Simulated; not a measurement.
Cm III, configuration [Rn] 5f8 (the NIST ground configuration). All-electron calculation, scalar-relativistic Kohn-Sham, LDA (Slater exchange, Perdew-Wang correlation), spin-polarised, spherical densities, point nucleus; open shells are filled with parallel spins first (spin-orbit coupling, left out, can overturn this in heavy ions). Program: a radial shooting solver on a logarithmic mesh with Libxc functionals.

X-ray form factor f0, the Fourier transform of the density (f0(0) = 94):

sin(theta)/lambda (1/angstrom),f0 (electrons)
0.05,92.999
0.1,90.210
0.15,86.165
0.2,81.489
0.25,76.707
0.3,72.149
0.4,64.205
0.5,57.750
0.6,52.380
0.8,43.820
1,37.338
1.25,31.102
1.5,26.094
2,18.854

Run time: the calculation behind this took 0.42 s (wall time) on one thread (processor not recorded).
